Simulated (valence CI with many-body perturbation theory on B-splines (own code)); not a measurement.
# Forbidden lines of Pa⁷⁵⁺

Calculated by configuration interaction combined with many-body perturbation theory (CI+MBPT): six valence electrons over a frozen Dirac-Fock core [Ne], radial functions for each j: 9 s, 9 p, 8 d, 6 f, 3 g, 1 h, with the one-electron correlation potential Σ1, the two-electron term Σ2, the three-electron term Σ3, Breit, model QED; selected CI, second order for the rest, scaled by the run's own slope (own B-spline code, finite nucleus).

The last digits are not significant, and no measured levels were compared; by estimate large intervals hold to a few tenths of a per cent, small ones and those within an open d or f shell to about a per cent. Among the levels kept, up to 1200 cm⁻¹ of a level comes from second order outside the variational space, and about a tenth of that is noise between levels of different J, which matters for small intervals.

Lines 1 to 40 of 40 in falling wavelength, among levels below 113.50 Ry, chosen from the decays that carry over 1 % of a level's rate. Wavelengths and rates use the calculated energies. Electric multipoles are in the length gauge with retardation, E1 and E2 with the static RPA response of the core. M1 uses the relativistic operator with retardation. Weak lines are less certain than strong ones. Lines between different terms over intervals too small for the method are left out, as are lines whose strength nearly cancels. The highest levels of a list are the least certain.

Levels are named by their leading jj configuration (3d3/2^4 stands for four electrons in 3d with j = 3/2), which in mixed levels can hold well under half, so a name can repeat and another be missing. Letters in brackets count levels of one name in rising energy.

| λ vac (nm) | Upper | Lower | Type | A (s⁻¹) | Branch % |
| --- | --- | --- | --- | --- | --- |
| 5185 | (3s^2 3p1/2^2 3p3/2 3d3/2) J=0 | (3s^2 3p1/2^2 3p3/2 3d3/2) J=1 | M1 | 2.30e-01 | 9.5 |
| 102.3 | (3s^2 3p1/2^2 3p3/2 3d3/2) J=0 | (3s^2 3p1/2^2 3p3/2 3d3/2) J=2 | E2 | 3.35e-01 | 13.9 |
| 47.70 | (3s^2 3p1/2^2 3p3/2^2) J=0 | (3s^2 3p1/2^2 3p3/2^2) J=2 | E2 | 2.15e+01 | 100.0 |
| 6.142 | (3s^2 3p1/2^2 3p3/2 3d5/2) J=4 | (3s^2 3p1/2^2 3p3/2 3d3/2) J=3 | M1 | 4.79e+07 | 99.7 |
| 5.927 | (3s^2 3p1/2 3p3/2^2 3d5/2) J=5 | (3s^2 3p1/2 3p3/2^2 3d3/2) J=4 | M1 | 5.09e+07 | 1.2 |
| 3.879 | (3s^2 3p1/2^2 3p3/2 3d3/2) J=0 | (3s^2 3p1/2^2 3p3/2^2) J=2 | M2 | 1.85e+00 | 76.6 |
| 1.357 | (3s^2 3p1/2 3p3/2^2 3d5/2) J=4 [a] | (3s^2 3p1/2^2 3p3/2 3d5/2) J=3 | M1 | 2.32e+09 | 29.7 |
| 1.356 | (3s^2 3p1/2 3p3/2^2 3d5/2) J=3 [a] | (3s^2 3p1/2^2 3p3/2 3d5/2) J=3 | M1 | 9.80e+08 | 5.7 |
| 1.334 | (3s^2 3p1/2 3p3/2^2 3d5/2) J=4 [b] | (3s^2 3p1/2^2 3p3/2 3d5/2) J=3 | M1 | 5.74e+08 | 12.5 |
| 1.329 | (3s^2 3p1/2 3p3/2^2 3d5/2) J=5 | (3s^2 3p1/2^2 3p3/2 3d5/2) J=3 | E2 | 1.19e+08 | 2.9 |
| 1.324 | (3s^2 3p1/2 3p3/2^2 3d5/2) J=3 [a] | (3s^2 3p1/2^2 3p3/2 3d5/2) J=2 | M1 | 3.80e+09 | 22.0 |
| 1.318 | (3s^2 3p1/2 3p3/2^3) J=1 | (3s^2 3p1/2^2 3p3/2^2) J=0 | M1 | 2.52e+09 | 23.1 |
| 1.317 | (3s^2 3p1/2 3p3/2^2 3d3/2) J=2 [a] | (3s^2 3p1/2^2 3p3/2 3d3/2) J=1 | M1 | 1.08e+09 | 6.3 |
| 1.317 | (3s^2 3p1/2 3p3/2^2 3d3/2) J=2 [a] | (3s^2 3p1/2^2 3p3/2 3d3/2) J=3 | M1 | 9.54e+08 | 5.6 |
| 1.315 | (3s^2 3p1/2 3p3/2^2 3d5/2) J=2 [a] | (3s^2 3p1/2^2 3p3/2 3d5/2) J=1 | M1 | 4.25e+09 | 6.4 |
| 1.314 | (3s^2 3p1/2 3p3/2^2 3d3/2) J=0 | (3s^2 3p1/2^2 3p3/2 3d3/2) J=1 | M1 | 7.65e+09 | 21.1 |
| 1.308 | (3s^2 3p1/2 3p3/2^2 3d5/2) J=4 [a] | (3s^2 3p1/2^2 3p3/2 3d5/2) J=4 | M1 | 5.27e+09 | 67.3 |
| 1.308 | (3s^2 3p1/2 3p3/2^2 3d5/2) J=3 [a] | (3s^2 3p1/2^2 3p3/2 3d5/2) J=4 | M1 | 1.82e+09 | 10.6 |
| 1.304 | (3s^2 3p1/2 3p3/2^2 3d3/2) J=3 [a] | (3s^2 3p1/2^2 3p3/2 3d3/2) J=3 | M1 | 4.64e+09 | 1.6 |
| 1.303 | (3s^2 3p1/2 3p3/2^2 3d5/2) J=3 [b] | (3s^2 3p1/2^2 3p3/2 3d5/2) J=1 | E2 | 1.51e+08 | 2.0 |
| 1.302 | (3s^2 3p1/2 3p3/2^3) J=2 | (3s^2 3p1/2^2 3p3/2^2) J=0 | E2 | 1.11e+08 | 1.0 |
| 1.302 | (3s^2 3p1/2 3p3/2^2 3d5/2) J=4 [b] | (3s^2 3p1/2^2 3p3/2 3d5/2) J=2 | E2 | 1.80e+08 | 3.9 |
| 1.301 | (3s^2 3p1/2 3p3/2^2 3d3/2) J=2 [a] | (3s^2 3p1/2^2 3p3/2 3d3/2) J=2 | M1 | 4.12e+09 | 24.0 |
| 1.293 | (3s^2 3p1/2 3p3/2^2 3d5/2) J=1 [a] | (3s^2 3p1/2^2 3p3/2 3d5/2) J=2 | M1 | 5.29e+09 | 1.3 |
| 1.292 | (3s^2 3p1/2 3p3/2^2 3d3/2) J=4 | (3s^2 3p1/2^2 3p3/2 3d3/2) J=3 | M1 | 1.29e+09 | 68.5 |
| 1.292 | (3s^2 3p1/2 3p3/2^2 3d3/2) J=4 | (3s^2 3p1/2^2 3p3/2 3d3/2) J=3 | E2 | 2.90e+08 | 15.4 |
| 1.287 | (3s^2 3p1/2 3p3/2^2 3d5/2) J=4 [b] | (3s^2 3p1/2^2 3p3/2 3d5/2) J=4 | M1 | 8.88e+08 | 19.3 |
| 1.287 | (3s^2 3p1/2 3p3/2^2 3d5/2) J=4 [b] | (3s^2 3p1/2^2 3p3/2 3d5/2) J=4 | E2 | 1.77e+08 | 3.8 |
| 1.283 | (3s^2 3p1/2 3p3/2^3) J=1 | (3s^2 3p1/2^2 3p3/2^2) J=2 | M1 | 6.71e+09 | 61.3 |
| 1.283 | (3s^2 3p1/2 3p3/2^3) J=1 | (3s^2 3p1/2^2 3p3/2^2) J=2 | E2 | 3.03e+08 | 2.8 |
| 1.282 | (3s^2 3p1/2 3p3/2^2 3d5/2) J=3 [b] | (3s^2 3p1/2^2 3p3/2 3d5/2) J=3 | M1 | 9.24e+07 | 1.3 |
| 1.282 | (3s^2 3p1/2 3p3/2^2 3d5/2) J=5 | (3s^2 3p1/2^2 3p3/2 3d5/2) J=4 | M1 | 1.31e+09 | 31.9 |
| 1.282 | (3s^2 3p1/2 3p3/2^2 3d5/2) J=5 | (3s^2 3p1/2^2 3p3/2 3d5/2) J=4 | E2 | 2.65e+08 | 6.4 |
| 1.276 | (3s^2 3p1/2 3p3/2^2 3d3/2) J=4 | (3s^2 3p1/2^2 3p3/2 3d3/2) J=2 | E2 | 1.29e+08 | 6.9 |
| 1.268 | (3s^2 3p1/2 3p3/2^3) J=2 | (3s^2 3p1/2^2 3p3/2^2) J=2 | M1 | 4.06e+09 | 36.6 |
| 1.268 | (3s^2 3p1/2 3p3/2^3) J=2 | (3s^2 3p1/2^2 3p3/2^2) J=2 | E2 | 4.36e+08 | 3.9 |
| 1.264 | (3s^2 3p1/2 3p3/2^2 3d5/2) J=2 [a] | (3s^2 3p1/2^2 3p3/2 3d5/2) J=2 | M1 | 9.33e+08 | 1.4 |
| 1.253 | (3s^2 3p1/2 3p3/2^2 3d5/2) J=3 [b] | (3s^2 3p1/2^2 3p3/2 3d5/2) J=2 | M1 | 2.62e+08 | 3.6 |
| 1.239 | (3s^2 3p1/2 3p3/2^2 3d5/2) J=3 [b] | (3s^2 3p1/2^2 3p3/2 3d5/2) J=4 | M1 | 3.50e+09 | 47.5 |
| 1.239 | (3s^2 3p1/2 3p3/2^2 3d5/2) J=3 [b] | (3s^2 3p1/2^2 3p3/2 3d5/2) J=4 | E2 | 1.13e+08 | 1.5 |

Run time: the calculation behind this took 6.9 min (wall time) on one thread of Intel Xeon at 2.3 GHz. The host was shared with other jobs, which can slow a run.
